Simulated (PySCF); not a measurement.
Mn(O)2(OH)3 (H3MnO5), SMILES [O]=[Mn](=[O])([OH])([OH])[OH], multiplicity 1. Atoms are numbered in the order given.

```xyz
9

Mn     0.0985    -0.1028     0.0972
O      1.3343    -0.8128    -0.4783
O      0.3849     0.4679     1.5169
O     -1.1821     0.1630    -1.1708
H     -1.0377     1.0889    -1.4439
O     -1.0274    -1.4053     0.5186
H     -1.7381    -1.4176    -0.1481
O      0.4341     1.6750    -0.5200
H      0.7631     2.1966     0.2305
```
Charge 0, spin multiplicity 1.

Geometry: B3LYP-D3(BJ)/def2-SVP. The multiplicity is an assumed one; other spin states were not compared. The values are those of a single conformer.

The numbers are results of PBE/def2-TZVP (PySCF), not measurements.

ESP charges are fitted to the potential on shells at 1.4 to 2.0 van der Waals radii. Atomic charges (e):

```csv
atom,Mulliken,ESP fit,meta-Löwdin,Löwdin,IAO
Mn1,0.94,0.63,1.46,0.07,1.48
O2,-0.29,-0.12,-0.31,-0.02,-0.31
O3,-0.32,-0.17,-0.35,-0.04,-0.34
O4,-0.46,-0.55,-0.65,-0.19,-0.67
H5,0.34,0.42,0.35,0.17,0.36
O6,-0.41,-0.42,-0.57,-0.12,-0.59
H7,0.35,0.39,0.36,0.18,0.38
O8,-0.47,-0.57,-0.65,-0.21,-0.67
H9,0.32,0.39,0.35,0.16,0.36
```
